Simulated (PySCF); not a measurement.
H2BFOSe (SMILES OB(F)[SeH]), singlet, at a GFN2-xTB geometry; M062X/6-31G*, IEF-PCM(methanol) run with PySCF.

Input for PySCF:
```python
from pyscf import gto, scf, dft, solvent

mol = gto.Mole()
mol.atom = '''
    B    -0.56584048    0.64291002   -0.39835095
    F    -1.70676336    0.28414424   -0.97903305
    O    -0.17925617    1.91282759   -0.35599184
    H    -0.74222450    2.57759269   -0.75569796
    Se    0.55283671   -0.70187297    0.39911036
    H     1.56989825    0.21161924    0.83693272
'''
mol.basis = '6-31g*'
mol.verbose = 4
mol.build()

mf = dft.RKS(mol)
mf.xc = 'm062x'
mf = mf.PCM()
mf.with_solvent.method = 'IEF-PCM'
mf.with_solvent.eps = 32.613
mf.with_solvent.vdw_scale = 1.0
mf.kernel()
```

Question: What does PySCF print? Leave out banner, timings and long lists.

Answer: 
```
PySCF version 2.14.0

[INPUT] verbose = 4
[INPUT] num. atoms = 6
[INPUT] num. electrons = 58
[INPUT] charge = 0
[INPUT] spin (= nelec alpha-beta = 2S) = 0
[INPUT] symmetry False subgroup None
[INPUT] Mole.unit = angstrom
[INPUT] Symbol           X                Y                Z      unit          X                Y                Z       unit  Magmom
[INPUT]  1 B     -0.565840480000   0.642910020000  -0.398350950000 AA   -1.069283537392   1.214923860539  -0.752774196960 Bohr   0.0
[INPUT]  2 F     -1.706763360000   0.284144240000  -0.979033050000 AA   -3.225315309842   0.536954793473  -1.850104331398 Bohr   0.0
[INPUT]  3 O     -0.179256170000   1.912827590000  -0.355991840000 AA   -0.338745067438   3.614720268612  -0.672727080180 Bohr   0.0
[INPUT]  4 H     -0.742224500000   2.577592690000  -0.755697960000 AA   -1.402601027942   4.870944244781  -1.428062177293 Bohr   0.0
[INPUT]  5 Se     0.552836710000  -0.701872970000   0.399110360000 AA    1.044709973506  -1.326347687535   0.754209273877 Bohr   0.0
[INPUT]  6 H      1.569898250000   0.211619240000   0.836932720000 AA    2.966677735934   0.399902406289   1.581573625487 Bohr   0.0

nuclear repulsion = 234.558667728703
number of shells = 34
number of NR pGTOs = 184
number of NR cGTOs = 78
basis = 6-31g*
ecp = {}

******** <class 'pyscf.solvent._attach_solvent.PCMRKS'> ********
method = PCMRKS
initial guess = minao
damping factor = 0
level_shift factor = 0
DIIS = <class 'pyscf.scf.diis.CDIIS'>
diis_start_cycle = 1
diis_space = 8
diis_damp = 0
SCF conv_tol = 1e-09
SCF conv_tol_grad = None
SCF max_cycles = 50
direct_scf = True
direct_scf_tol = 1e-13
XC library pyscf.dft.libxc version 7.1.2
    S. Lehtola, C. Steigemann, M. J. T. Oliveira, and M. A. L. Marques,  SoftwareX 7, 1–5 (2018)
XC functionals = m062x
    Y. Zhao and D. G. Truhlar,  Theor. Chem. Acc. 120, 215 (2008)
    Y. Zhao and D. G. Truhlar,  Theor. Chem. Acc. 120, 215 (2008)
radial grids:
    Treutler-Ahlrichs [JCP 102, 346 (1995); DOI:10.1063/1.469408] (M4) radial grids

becke partition: Becke, JCP 88, 2547 (1988); DOI:10.1063/1.454033
pruning grids: <function nwchem_prune>
grids dens level: 3
symmetrized grids: False
atomic radii adjust function: <function treutler_atomic_radii_adjust>
small_rho_cutoff = 0
******** <class 'pyscf.solvent.pcm.PCM'> (In testing) ********

WARN: PCM is an experimental feature. It is still in testing.
Features and APIs may be changed in the future.

lebedev_order = 29 (302 grids per sphere)
eps = 32.613
frozen = False
Set gradient conv threshold to 3.16228e-05
Initial guess from minao.
tot grids = 82432
PCM E_diel = -0.0018268844678288
Solvent Energy = -0.0018268844678288
init E= -2602.05150942826
  HOMO = -0.290135290062482  LUMO = 0.0300279554125373  gap/eV = 8.71209
PCM E_diel = -0.0244021923760728
Solvent Energy = -0.0244021923760728
cycle= 1 E= -2602.3725777225  delta_E= -0.321  |g|= 0.631  |ddm|= 2.37
  HOMO = -0.292538413383097  LUMO = 0.076634905720705  gap/eV = 10.04572
PCM E_diel = -0.0156666453007455
Solvent Energy = -0.0156666453007455
cycle= 2 E= -2602.3770815308  delta_E= -0.0045  |g|= 0.655  |ddm|= 0.748
  HOMO = -0.300067041473055  LUMO = 0.0797773794374121  gap/eV = 10.33609
PCM E_diel = -0.0175151834221543
Solvent Energy = -0.0175151834221543
cycle= 3 E= -2602.44818776201  delta_E= -0.0711  |g|= 0.0325  |ddm|= 0.359
  HOMO = -0.303788425524339  LUMO = 0.0793264795239415  gap/eV = 10.42509
PCM E_diel = -0.0179563632688984
Solvent Energy = -0.0179563632688984
cycle= 4 E= -2602.44842733613  delta_E= -0.00024  |g|= 0.0177  |ddm|= 0.0428
  HOMO = -0.302809347713685  LUMO = 0.0800744340056001  gap/eV = 10.41880
PCM E_diel = -0.0179161270297138
Solvent Energy = -0.0179161270297138
cycle= 5 E= -2602.44847694064  delta_E= -4.96e-05  |g|= 0.00456  |ddm|= 0.0152
  HOMO = -0.30249154566853  LUMO = 0.0802871689163425  gap/eV = 10.41594
PCM E_diel = -0.0179084825116001
Solvent Energy = -0.0179084825116001
cycle= 6 E= -2602.44848129918  delta_E= -4.36e-06  |g|= 0.00155  |ddm|= 0.00553
  HOMO = -0.302610106698661  LUMO = 0.0802103981944979  gap/eV = 10.41708
PCM E_diel = -0.017914331383549
Solvent Energy = -0.017914331383549
cycle= 7 E= -2602.44848168739  delta_E= -3.88e-07  |g|= 0.000275  |ddm|= 0.00118
  HOMO = -0.302629888852042  LUMO = 0.0801900069569594  gap/eV = 10.41706
PCM E_diel = -0.0179186746795072
Solvent Energy = -0.0179186746795072
cycle= 8 E= -2602.4484817174  delta_E= -3e-08  |g|= 4.31e-05  |ddm|= 0.000554
  HOMO = -0.302620531229284  LUMO = 0.0801964379531697  gap/eV = 10.41698
PCM E_diel = -0.0179191092099374
Solvent Energy = -0.0179191092099374
cycle= 9 E= -2602.44848171873  delta_E= -1.33e-09  |g|= 1.02e-05  |ddm|= 0.000122
  HOMO = -0.30262249689414  LUMO = 0.080195393046572  gap/eV = 10.41701
PCM E_diel = -0.0179192815385538
Solvent Energy = -0.0179192815385538
cycle= 10 E= -2602.44848171881  delta_E= -7.23e-11  |g|= 2.75e-06  |ddm|= 2.65e-05
  HOMO = -0.302622083719299  LUMO = 0.0801956789194911  gap/eV = 10.41700
PCM E_diel = -0.0179193030127377
Solvent Energy = -0.0179193030127377
Extra cycle  E= -2602.44848171881  delta_E= -7.28e-12  |g|= 1.64e-06  |ddm|= 5.56e-06
converged SCF energy = -2602.44848171881
```
